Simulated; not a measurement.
Reactions of AlBCl$_{2}$H$_{2}$O, SMILES `B[O][Al]([Cl])[Cl]`.

Calculated with an electronic-structure code (gas phase, PBE0-D4/def2-TZVP geometries, no zero-point term in ΔE). CBS: MP2 limit from def2 TZ/QZ plus the TZ coupled-cluster correction, frozen cores. This one scheme is used for every species, atoms too. Open shells (•) are unrestricted, without spin–orbit coupling. Spin–orbit coupling would lower the free atoms: a little for Al, B, Cl, O. Bonds to Ge are less sure, by a few kJ/mol each and by 10 to 20 or more in all where they break to atoms, as the def2 sets lack core-valence functions. Scalar relativity is left out up to krypton. Each species was taken in one conformer, which may not be the lowest.

(1) Order these by ΔE at CCSD(T)/CBS, lowest first. (Estimate.)
A. `B[O][Al]([Cl])[Cl]` → Al• + B• + 2 Cl• + 2 H• + O•
B. `B[O][Al]([Cl])[Cl]` + `[CH3][AlH][CH3]` → `B[CH2][AlH][CH3]` + `[OH][Al]([Cl])[Cl]`
C. `B[O][Al]([Cl])[Cl]` + `O[SiH2][GeH3]` → `BO[SiH2][GeH3]` + `[OH][Al]([Cl])[Cl]`
D. `B[O][Al]([Cl])[Cl]` + H₂S → `[SH][Al]([Cl])[Cl]` + `BO`
E. `B[O][Al]([Cl])[Cl]` → `[Cl][Al][Cl]`• + `B[O]`•
F. `B[O][Al]([Cl])[Cl]` + `BN` → `N[BH][Al]([Cl])[Cl]` + `BO`
G. `B[O][Al]([Cl])[Cl]` + NH₃ → `[NH2][Al]([Cl])[Cl]` + `BO`

Largest T1 diagnostic: 0.040, for `B[O]`•, so its coupled-cluster energy is less sure.

## Answers

(1) C (-1.1 kcal/mol), D (+3.6 kcal/mol), G (+7.9 kcal/mol), B (+21.8 kcal/mol), F (+33.7 kcal/mol), E (+115.4 kcal/mol), A (+632.7 kcal/mol).

Wall-clock times of runs on species here (3 to 12 atoms): PBE0-D4/def2-TZVP relaxation (15 runs), 0.6 to 55 s each; PBE0-D4/def2-TZVP vibrational analysis (14 runs), 2.9 s to 3.3 min each. They ran on 2 to 4 threads of various AMD EPYC and Arm Neoverse processors (where recorded). Some hosts were shared with other jobs. The program was a development build.
